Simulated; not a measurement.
Consider the cleavage of the Si–In bond: `O[SiH2][InH][F]` + `C[SiH2]O` → `C[SiH2]O[SiH2]O` + `[F][InH2]`.

Gas-phase electronic energies from the program, PBE0-D4/def2-TZVP geometries. CBS: MP2 limit from def2 TZ/QZ plus the TZ coupled-cluster correction, frozen cores. This one scheme is used for every species. DFT in def2-TZVPP. def2 core potentials past Kr. For In outer-core shells are correlated without core-valence functions, which leaves a few kJ/mol of doubt a bond. One conformer a species, not always the lowest.

CCSD(T)/CBS gives -98.5 kJ/mol.

Another level gave -135.2 kJ/mol. Which?
A. HF/def2-TZVPP
B. PBE/def2-TZVPP
C. CCSD(T)/def2-TZVPP
D. PBE0/def2-TZVPP

A. HF/def2-TZVPP -135.2, CCSD(T)/def2-TZVPP -103.0, PBE -69.6, PBE0 -82.9 kJ/mol.

Largest T1 diagnostic among the species: 0.016.

In def2-TZVPP, CCSD(T) changes the Hartree–Fock value by +32.3 kJ/mol (the triples alone add +4.3 kJ/mol) and MP2 changes it by +32.5 kJ/mol. The D4 term adds −4.1 kJ/mol with B3LYP and −2.7 kJ/mol with PBE0; it sums over pairs of atoms, weighted by their polarisabilities, and B3LYP, whose exchange is more repulsive, gets the larger term.

CCSD(T)/CBS has its own doubt, a few kJ/mol and more with outer-core shells, so smaller differences from it don't rank the levels.

B3LYP here is the variant with VWN-RPA as its local correlation; programs differ in this.

Wall times of runs on species here (4 to 13 atoms): PBE0-D4/def2-TZVPP single point (4 runs), 0.9 to 2.6 s each; PBE0-D4/def2-TZVP vibrational analysis (3 runs), 18 s to 2.1 min each. They ran on 2 to 4 threads of AMD EPYC 9R45 or Intel Xeon Platinum 8488C (where recorded). Some hosts were shared, so the times are rough. The program was a development build.
